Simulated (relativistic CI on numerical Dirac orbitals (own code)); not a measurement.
Calculated at this level of theory: Dirac-Coulomb-Breit CI, separate exchange-only KLI orbitals for each configuration, model QED, unscaled Slater integrals (own radial code, finite nucleus).

CI space (outside the closed core [Ne]): 3s²3p⁶, 3s²3p⁵3d, 3s3p⁶3d, 3s²3p⁵4s, 3s²3p⁵4p, 3s²3p⁵4d, 3s²3p⁵4f, 3s3p⁶4s, 3p⁶3d4p, 3s3p⁶4p, 3s3p⁶4d, 3s3p⁶4f, 3s²3p⁵5s, 3s²3p⁵5p, 3s²3p⁵5d, 3s²3p⁵5f, 3s²3p⁵5g, 3s3p⁶5s, 3s3p⁶5p, 3s²3p⁵6s, 3s3p⁶5d, 3s²3p⁵6p, 3p⁶3d², 3p⁵3d³, 3p⁵3d²4s, 3p⁵3d²4p, 3p⁵3d²4d, 3p⁵3d²4f, 3p⁶3d4s, 3p⁵3d4s², 3p⁵3d4s4p, 3p⁵3d4s4d, 3p⁵3d4s4f. Double excitations out of closed p, d and f shells are left out; levels of such configurations are missing from the list, as are those of other unlisted configurations, and high levels can miss mixing partners. These lack a partner that the ground configuration has and come out too high: 3s²3p⁵5s, 3s²3p⁵5p, 3s²3p⁵5d, 3s²3p⁵5f, 3s²3p⁵5g.

At this charge energies of transitions that change n are usually good to better than 1 %, and those within a shell (Δn = 0) to a few per cent.

Outline of the computed level scheme of Ra LXXI. Lowest level of each configuration: 3s²3p⁶ ¹S0 at 0.00 eV; 3s²3p⁵3d ³P°0 at 297.97 eV; 3s3p⁶3d ³D1 at 1410.61 eV; 3p⁶3d² ³F2 at 2841.82 eV; 3p⁵3d³ ³D°2 at 3144.96 eV.

Some strong electric-dipole decays among the lowest 45 levels: 3s3p⁶3d ³D2 → 3s²3p⁵3d ³F°3 (1.5e+13 s⁻¹); 3s²3p⁵3d ³D°1 → 3s²3p⁶ ¹S0 (1.5e+13 s⁻¹); 3s3p⁶3d ³D3 → 3s²3p⁵3d ³F°4 (1.4e+13 s⁻¹); 3s3p⁶3d ³D1 → 3s²3p⁵3d ³D°2 (8.6e+12 s⁻¹); 3s3p⁶3d ³D1 → 3s²3p⁵3d ³P°1 (8.4e+12 s⁻¹); 3s3p⁶3d ¹D2 → 3s²3p⁵3d ¹D°2 (8.3e+12 s⁻¹); 3s3p⁶3d ³D3 → 3s²3p⁵3d ³D°3 (5.5e+12 s⁻¹); 3s3p⁶3d ³D2 → 3s²3p⁵3d ³D°2 (5.1e+12 s⁻¹).

LS names give the leading component of a level, which can be under half, so a name can repeat, a term be missing and a line seem to break the LS rules.

Time and hardware: the calculation behind this needed 3.8 s of wall time on one thread of AMD EPYC 7R43 (Zen 3). The host was shared, so the time is rough.
